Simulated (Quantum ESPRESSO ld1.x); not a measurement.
Values are calculated unless marked as measured or tabulated.
Question: Ac1.125+, 87.875 electrons, occupied as [Xe] 4f14 5d10 6s1.875 6p6 7s2 (fractional occupations, a model configuration). Code: ld1.x of Quantum ESPRESSO 7.5. Model: non-relativistic Kohn-Sham, PBE, spin-unpolarised, spherical densities, point nucleus; relativity is left out, which matters for an element this heavy. Some entries of the table are withheld. Estimate them.

orbital   occ.  eigenvalue (hartree)  <1/r> (bohr^-1)
1s           2            -3445.5796            88.44
2s           2             -593.2435            20.94
2p           6             -573.2265            20.98
3s           2             -147.7202            8.215
3p           6             -138.0115            8.178
3d          10             -119.8802            8.124
4s           2              -36.5439            3.690
4p           6              -32.1271            3.611
4d          10              -23.9149              (1)
4f          14              -12.6040            3.199
5s           2               -8.0556            1.679
5p           6               -6.4031            1.588
5d          10               -3.5546            1.381
6s       1.875               -1.5095           0.7214
6p           6                   (2)           0.6403
7s           2                   (3)           0.2933

Answer: 
(1) 4d <1/r> (bohr^-1): 3.454
(2) 6p eigenvalue (hartree): -1.0508
(3) 7s eigenvalue (hartree): -0.3388

Cost: the calculation behind this needed 0.93 s of wall time on one thread (processor not recorded).
